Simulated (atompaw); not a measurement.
# PBEsol PAW (atompaw) dataset for phosphorus (P), scalar-relativistic all-electron reference.

* Element: P
* Generator: atompaw 4.2.0.5
* Type: PAW
* Functional: PBEsol
* Relativity: scalar-relativistic
* Frozen core: [Ne]
* Valence charge: 5
* Reference configuration: 3s1.75 3p3.25
* Partial waves: 3s (bound): rc 1.30 bohr; 3s channel at 0.9 Ry: rc 1.90 bohr; 3p (bound): rc 1.90 bohr; 3p channel at 1.45 Ry: rc 1.90 bohr; 3d channel at 0.05 Ry: rc 1.85 bohr
* Local potential: ultrasoft scheme with l = 3 at -0.5 Ry, radius 1.80 bohr
* Core correction: smooth core density matched at 1.30 bohr
* Augmentation charge: besselshape compensation charge, radius 1.40 bohr; PAW radius 1.90 bohr; waves and projectors: custom polynom gramschmidtortho

All-electron outer shells of the reference configuration (PBEsol, scalar-relativistic, ld1.x):

| shell | level (eV) | outermost node (bohr) | outermost maximum (bohr) |
| --- | --- | --- | --- |
| 2s | -173.96 | 0.14 | 0.42 |
| 2p | -124.72 | – | 0.36 |
| 3s | -14.10 | 0.65 | 1.58 |
| 3p | -5.63 | 0.64 | 1.83 |

Q: Does this generation succeed?

A: No. atompaw 4.2.0.5 stopped with "atompaw: The overlap operator has at least one negative eigenvalue!": the overlap operator built from these waves and projectors is not positive definite.

The atompaw run behind this lasted 1.1 s of wall time on one thread (processor not recorded).
